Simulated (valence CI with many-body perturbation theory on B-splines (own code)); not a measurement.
Es LXXXVII: one-electron terms

Computed by relativistic CI+MBPT: three valence electrons over a frozen Dirac-Fock core [Ne], a basis of 11 s, 11 p, 9 d, 7 f, 5 g, 2 h, 1 i functions for each j, with the one-electron correlation potential Σ1 (screened to all orders), the two-electron term Σ2, the three-electron term Σ3, Breit, model QED; selected single and double excitations, second order for the rest (own B-spline code, finite nucleus).

The last digits are not significant, and no measured levels were compared; by estimate large intervals hold to a few tenths of a per cent, small ones and those within an open d or f shell to about a per cent.

These are the spectroscopic orbitals of the CI (the correlating ones are not listed), shaped by the core and the other valence electrons. h is the expectation value of the core's Dirac-Fock operator, without the valence repulsion; Σ1 is computed up to l = 3 at one energy for each symmetry, that of its lowest orbital but kept below the first core excitation, so for empty shells it is not the orbital's own correlation shift; Breit and QED include the response of the core.

```csv
Orbital,h (hartree),Σ1 (cm⁻¹),Breit (cm⁻¹),QED (cm⁻¹),⟨r⟩ (bohr)
3s1/2,-539.92,-9034,147939,131500,0.1230
4s1/2,-290.16,-3044,56265,52353,0.2307
5s1/2,-180.34,-1399,26510,25549,0.3734
6s1/2,-122.72,-763,14730,14331,0.5503
3p1/2,-530.35,-12290,249806,25145,0.1141
4p1/2,-286.25,-4112,95177,9906,0.2231
5p1/2,-178.4,-1905,44654,4868,0.3667
6p1/2,-121.63,-1043,24880,2740,0.5446
3p3/2,-472.09,-8434,108831,27715,0.1303
4p3/2,-262.46,-3079,43392,11376,0.2448
5p3/2,-166.5,-1480,25310,5723,0.3941
6p3/2,-114.85,-828,14384,3273,0.5775
3d3/2,-462.01,-11341,101266,-1347,0.1101
4d3/2,-258.62,-3346,38015,-67.3,0.2260
5d3/2,-164.62,-1517,18317,63.2,0.3764
3d5/2,-449.99,-8630,47817,4337,0.1148
4d5/2,-253.44,-2514,17321,2219,0.2318
5d5/2,-161.95,-1143,8696,1212,0.3834
4f5/2,-251.56,-2629,3879,-732,0.2001
5f5/2,-161.01,-1289,2676,-369,0.3524
4f7/2,-249.3,-2340,1375,504,0.2030
5f7/2,-159.85,-1135,933,265,0.3558
5g7/2,-159.71,,93.9,-206,0.3112
5g9/2,-159.03,,26.4,159,0.3134
```

Among the shells of the start configuration 3s2 3p1, Σ1 is largest in size for 3p1/2, where it is 0.011 % of h.

Lowest root of each symmetry, sizes in configuration state functions:

| J | Parity | Roots | Reference | Variational | Second order | Change by selected CI (cm⁻¹) | Change by second order (cm⁻¹) |
| --- | --- | --- | --- | --- | --- | --- | --- |
| 1/2 | even | 9 | 65 | 7143 | 2842 | -11428 | 0 |
| 3/2 | even | 13 | 100 | 12147 | 1814 | -7627 | 0 |
| 5/2 | even | 12 | 99 | 13858 | 7379 | -8848 | -1 |
| 7/2 | even | 6 | 68 | 12027 | 14017 | -9075 | -2 |
| 9/2 | even | 3 | 41 | 8747 | 10242 | -8254 | -3 |
| 1/2 | odd | 8 | 59 | 6800 | 3072 | -11188 | 0 |
| 3/2 | odd | 12 | 93 | 11656 | 2331 | -9486 | -1 |
| 5/2 | odd | 10 | 87 | 13056 | 8169 | -10083 | -1 |
| 7/2 | odd | 5 | 63 | 11365 | 10257 | -10531 | -2 |
| 9/2 | odd | 2 | 33 | 8028 | 5909 | -5984 | -4 |

Run time: the run behind this took 95 s on one thread of AMD EPYC 7B13 (Zen 3). The host was shared, so the time is rough.
